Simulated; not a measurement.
All-electron atom: the uranium ion U48+ in [Kr] 4d8.

Method: Dirac Kohn-Sham, BLYP, spin-unpolarised, spherical densities, finite nucleus; open shells fill j = l - 1/2 first; Fermi nuclear charge, rms radius 5.8571 fm; computed with a radial shooting solver on a logarithmic mesh with Libxc functionals.

Energy parts (Ry):
| part | energy |
|---|---|
| total | -53002.4518 |
| kinetic | 65484.2755 |
| electron-nucleus | -129142.8698 |
| Hartree | 11425.5934 |
| exchange-correlation | -769.4509 |

Orbitals (lengths in bohr, moments of r in powers of bohr; r(90%) holds 90 % of the orbital's charge):
| orbital | occ. | eigenvalue (Ry) | r(90%) | <r> |
|---|---|---|---|---|
| 1s1/2 | 2 | -8670.048 | 0.0253 | 0.01366 |
| 2s1/2 | 2 | -1757.312 | 0.0895 | 0.05655 |
| 2p1/2 | 2 | -1702.325 | 0.0775 | 0.04576 |
| 2p3/2 | 4 | -1420.975 | 0.0910 | 0.05598 |
| 3s1/2 | 2 | -567.2192 | 0.215 | 0.1461 |
| 3p1/2 | 2 | -542.3121 | 0.207 | 0.1372 |
| 3p3/2 | 4 | -476.2518 | 0.231 | 0.1548 |
| 3d3/2 | 4 | -436.8191 | 0.207 | 0.1335 |
| 3d5/2 | 6 | -423.3656 | 0.213 | 0.1387 |
| 4s1/2 | 2 | -251.1203 | 0.425 | 0.2992 |
| 4p1/2 | 2 | -239.9421 | 0.424 | 0.2948 |
| 4p3/2 | 4 | -219.1203 | 0.461 | 0.3223 |
| 4d3/2 | 4 | -201.6691 | 0.453 | 0.3102 |
| 4d5/2 | 4 | -197.4714 | 0.463 | 0.3177 |

The highest occupied level is 4d5/2 at -2686.7 eV. The density falls to 0.001 e/bohr^3 at r = 0.89 bohr.

Run time: the calculation behind this took 0.09 s of wall time on one thread (processor not recorded).
